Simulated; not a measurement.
A set of 12 reactions (ligand exchange), with CCSD(T)/CBS values in kJ/mol:

```tsv
reaction	ΔE
`O[SiH2][Si](F)(Cl)Cl` + `N[SiH3]` → `O[SiH2]N[SiH3]` + `F[SiH](Cl)Cl`	-90.4
`CCB(O)OC` + NH₃ → `COB(N)O` + `CC`	-89.3
`F[Si](Cl)(Cl)[GeH3]` + `OC[TeH]` → `[GeH3][O]C[TeH]` + `F[SiH](Cl)Cl`	-5.2
`C[B](C)[AlH2]` + CH₃NH₂ → `CNB(C)C` + `[AlH3]`	-177.0
`[SiH3]CI` + `N=C(N)O` → `N/C(O)=N\[SiH3]` + `CI`	-66.5
`[GeH][Br]` + CH₃SH → `C[S][GeH]` + HBr	6.5
`O[SiH](O)/C=[CH]\[GeH3]` + CH₃SH → `CS[SiH](O)O` + `C=[CH][GeH3]`	-66.5
`O[BH][GeH3]` + `OCBCl` → `ClBC[O][GeH3]` + `BO`	-23.2
`C[S][SnH2][CH3]` + H₂Se → `[CH3][SnH2][SeH]` + CH₃SH	-23.2
`[F][SnH]([Cl])[Br]` + `OC(F)(F)F` → `[F][SnH]([Cl])[O]C(F)(F)F` + HBr	70.4
`[SiH3][SiH2][BH][GeH3]` + `NC=O` → `O=C[NH][GeH3]` + `B[SiH2][SiH3]`	-11.7
`[SiH3]CI` + `OCS` → `OCS[SiH3]` + `CI`	-62.5
```

Gas-phase electronic energies from the program, PBE0-D4/def2-TZVP geometries. CCSD(T)/CBS adds triple-zeta CCSD(T) − MP2 to the extrapolated MP2 energy (def2 sets, frozen cores). This one scheme is used for every species. Double bonds are as drawn, so ΔE can hold a change between cis and trans. Functionals use def2-TZVPP. B3LYP here is the variant with VWN-RPA as its local correlation; programs differ in this. def2 core potentials past Kr. For Br, Ge, I, Se, Sn, Te outer-core shells are correlated without core-valence functions, which leaves a few kJ/mol of doubt a bond. Scalar relativity is left out up to krypton. One conformer a species, not always the lowest.

Task: Give the mean, mean absolute and largest difference (level minus CCSD(T)/CBS, kJ/mol) for: r2SCAN-D4, PBE0-D4, B3LYP-D4, ωB97X-V, PBE, r2SCAN, PBE0, B3LYP, MP2/def2-TZVPP, SCS-MP2/def2-TZVPP, HF/def2-QZVPP, MP2/def2-QZVPP, SCS-MP2/def2-QZVPP, HF/CBS(def2). (Estimate.)

Result: The calculation gave: 
```json
{"level": "r2SCAN-D4", "mean": "0.4", "mean absolute": "4.5", "largest": "-8.6"}
{"level": "PBE0-D4", "mean": "4.7", "mean absolute": "6.9", "largest": "16.0"}
{"level": "B3LYP-D4", "mean": "0.1", "mean absolute": "4.0", "largest": "8.6"}
{"level": "ωB97X-V", "mean": "-0.1", "mean absolute": "2.9", "largest": "8.3"}
{"level": "PBE", "mean": "6.5", "mean absolute": "8.7", "largest": "21.9"}
{"level": "r2SCAN", "mean": "0.4", "mean absolute": "4.7", "largest": "-8.2"}
{"level": "PBE0", "mean": "4.6", "mean absolute": "8.0", "largest": "14.4"}
{"level": "B3LYP", "mean": "-0.1", "mean absolute": "4.3", "largest": "-10.4"}
{"level": "MP2/def2-TZVPP", "mean": "-4.3", "mean absolute": "4.6", "largest": "-10.3"}
{"level": "SCS-MP2/def2-TZVPP", "mean": "-5.1", "mean absolute": "6.5", "largest": "-15.5"}
{"level": "HF/def2-QZVPP", "mean": "-7.7", "mean absolute": "14.0", "largest": "28.0"}
{"level": "MP2/def2-QZVPP", "mean": "-3.7", "mean absolute": "4.2", "largest": "-8.5"}
{"level": "SCS-MP2/def2-QZVPP", "mean": "-4.7", "mean absolute": "5.3", "largest": "-13.5"}
{"level": "HF/CBS(def2)", "mean": "-7.8", "mean absolute": "14.1", "largest": "28.0"}
```

The largest T1 diagnostic in the set is 0.016, for `NC=O` (customary mark 0.02).

CCSD(T)/CBS is a level of theory with its own doubt, and the functionals carry their triple-zeta basis error, so these figures describe this set and don't rank the functionals.

Wall-clock times of runs on species here (2 to 15 atoms): PBE0-D4/def2-TZVPP single point (42 runs), 0.3 to 5.5 s each on 2 to 4 threads, plus one NVIDIA H100 GPU for 3 of the runs; r2SCAN-D4/def2-TZVPP single point (42 runs), 0.55 to 7.5 s each on 2 to 4 threads, plus one NVIDIA H100 GPU for 3 of the runs; wB97X-V/def2-TZVPP single point (42 runs), 0.75 to 14 s each on 2 to 4 threads, plus one NVIDIA H100 GPU for 3 of the runs; MP2/def2-QZVPP single point (32 runs), 4.9 to 48 s each on 2 to 4 threads, plus one NVIDIA H100 GPU for 3 of the runs; PBE0-D4/def2-TZVP relaxation (42 runs), 1.1 s to 2.1 min each on 2 to 4 threads, plus one NVIDIA H100 GPU for 3 of the runs; PBE0-D4/def2-TZVP vibrational analysis (33 runs), 3.5 s to 3.7 min each on 2 to 4 threads. They ran on various AMD EPYC, Arm Neoverse and Intel Xeon processors (where recorded). Some hosts and some GPUs were shared, so the times are rough. The program was a development build.
